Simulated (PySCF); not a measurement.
C₃H₃AuN₂S (singlet state).
Bonds: Au1–N2, Au1–N8, N2–C3, C3–C4, N8–C9, C9–S10. Hydrogens: H5, H6, H7 on C4.

Computed by this run: PBE0-D3(BJ)/def2-SVP geometry optimisation, gas phase, def2 core potentials past Kr (PySCF 2.14.0); density fitting, grid level 1; the optimiser is geomeTRIC in internal coordinates, started from a GFN2-xTB structure with every atom displaced at random (about 0.03 Å).

Step 0: E = -20649.1762 eV
```
atom  x, y, z in Å  |  force x, y, z in eV/Å
Au1     0.0602   -0.0784   -1.3970   -0.203   0.417  -1.973
N2     -0.0215   -0.0182    0.4267   -0.082  -0.319  -0.040
C3     -0.0631   -0.0056    1.5573    0.968   0.155   3.339
C4      0.0967    0.0106    2.9973   -7.017  -1.932  -1.629
H5      0.8819    0.4899    3.3433    4.584   2.565   1.669
H6     -0.0238   -1.0078    3.3688    0.418  -0.326   0.160
H7     -0.8589    0.5197    3.3745    1.198  -0.344  -0.156
N8      0.0534    0.0203   -3.2866    0.469  -0.129   9.848
C9      0.0007    0.0128   -4.3916   -0.206  -0.137 -10.774
S10    -0.0010   -0.0200   -5.9883   -0.127   0.050  -0.446
```

Step 1: E = -20650.2032 eV
```
atom  x, y, z in Å  |  force x, y, z in eV/Å
Au1     0.0383   -0.0295   -1.4421   -0.117   0.217  -0.713
N2     -0.0162   -0.0063    0.4767   -0.130  -0.143   0.637
C3     -0.0530   -0.0049    1.6292    0.671   0.091   0.120
C4      0.0527    0.0004    3.0733   -2.171  -0.251  -0.226
H5      0.9274    0.5062    3.4311    0.864   0.345   0.193
H6     -0.0291   -1.0318    3.4374    0.330  -0.099   0.073
H7     -0.8607    0.5081    3.4676    0.500  -0.048  -0.067
N8      0.0530    0.0253   -3.3762    0.025  -0.056   1.824
C9      0.0125   -0.0008   -4.5445    0.086  -0.090  -2.062
S10    -0.0003   -0.0435   -6.1481   -0.058   0.035   0.222
```

Step 2: E = -20650.2919 eV
```
atom  x, y, z in Å  |  force x, y, z in eV/Å
Au1     0.0313    0.0050   -1.4594   -0.012   0.068  -0.160
N2      0.0017    0.0037    0.4885   -0.098  -0.045   0.293
C3     -0.0300   -0.0025    1.6418    0.208   0.027  -0.081
C4      0.0138   -0.0071    3.0871   -0.442  -0.177  -0.100
H5      0.9221    0.4919    3.4300    0.235   0.081   0.105
H6     -0.0143   -1.0443    3.4539    0.100   0.020   0.003
H7     -0.8642    0.5165    3.4917    0.006   0.064  -0.006
N8      0.0537    0.0290   -3.3892   -0.023  -0.034   0.228
C9      0.0195   -0.0104   -4.5712    0.042  -0.010  -0.342
S10    -0.0090   -0.0584   -6.1687   -0.016   0.007   0.060
```

Q: Estimate the geometry and energy of step 3. (The exact step hangs on the optimiser's Hessian estimate; all steps are aligned on step 2, rigid shifts and turns removed.)

A: E = -20650.2992 eV, largest force 0.083 eV/Å
```
atom  x, y, z in Å  |  force x, y, z in eV/Å
Au1     0.0349    0.0177   -1.4659    0.017   0.011  -0.032
N2      0.0176    0.0075    0.4938   -0.068  -0.004   0.039
C3     -0.0087   -0.0014    1.6465    0.083   0.003  -0.005
C4      0.0030   -0.0110    3.0922   -0.034  -0.016  -0.016
H5      0.9153    0.4848    3.4527    0.015   0.011   0.026
H6     -0.0122   -1.0476    3.4595   -0.001   0.003  -0.003
H7     -0.8758    0.5216    3.4839   -0.001   0.003  -0.014
N8      0.0526    0.0290   -3.3976   -0.024  -0.026  -0.056
C9      0.0181   -0.0140   -4.5827    0.017   0.018   0.076
S10    -0.0201   -0.0632   -6.1779   -0.002  -0.003  -0.015
```

The energy changes by -0.0074 eV. The first-order estimate −F·Δx gives -0.0130 eV and the mean of the old and new forces, exact on a quadratic surface, -0.0074 eV. The step makes an angle of 72° with the force vector and moves no atom by more than 0.025 Å.

The cost below is that of the whole optimisation. The run took 57 s wall on one thread, Arm Neoverse V2 (aarch64), no GPU, shared host, and the process peaked at 0.51 GiB of memory.
